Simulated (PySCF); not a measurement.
Geometry (Å), X unknown:
| atom | x | y | z |
| --- | --- | --- | --- |
| X1 | 0.00 | 0.00 | 0.01 |
| N2 | -0.02 | -0.02 | 2.14 |
| N3 | -0.03 | -0.02 | 3.25 |
| C4 | 0.02 | 0.01 | -1.99 |
| O5 | 0.03 | 0.02 | -3.13 |
| C6 | 2.06 | 0.00 | 0.01 |
| O7 | 3.20 | 0.00 | -0.03 |
| C8 | -2.05 | -0.01 | -0.03 |
| O9 | -3.19 | -0.01 | -0.09 |
| C10 | 0.00 | 2.05 | 0.01 |
| O11 | 0.00 | 3.19 | -0.03 |
| C12 | 0.00 | -2.06 | -0.03 |
| O13 | 0.00 | -3.20 | -0.08 |

Total charge 0, multiplicity 1, PBE0-D3(BJ)/def2-SVP geometry.

GIAO shieldings of the other atoms, PBE0, x2c-TZVPall-2c with free s on X and pcSseg-1 elsewhere, two-component X2C with screened spin–orbit coupling, gas phase (PySCF).

```
        atoms  spin-free (ppm)  with spin–orbit (ppm)
           O5            -91.9                  -90.7
O7/O9/O11/O13            -91.3                  -90.5
           N2            -78.3                  -70.2
           N3           -126.3                 -126.1
           C4            -36.6                  -31.3
C6/C8/C10/C12            -31.2                  -27.1
```

The difference holds spin–orbit coupling.

Task: What is X, and roughly what is its own shielding with spin–orbit coupling?

Result: X is molybdenum (Mo); σ = 1482 ppm at X1. The compound is Mo(N2)(CO)5 (N#[N]->[Mo](<-[C-]#[O+])(<-[C-]#[O+])(<-[C-]#[O+])(<-[C-]#[O+])<-[C-]#[O+], C5MoN2O5).

Cost: of two timed runs behind this (inputs of 13 atoms), the shorter took 3.5 min of wall time and the longer 15 min, on one thread of Arm Neoverse V1. The hosts were shared, so the times are rough.
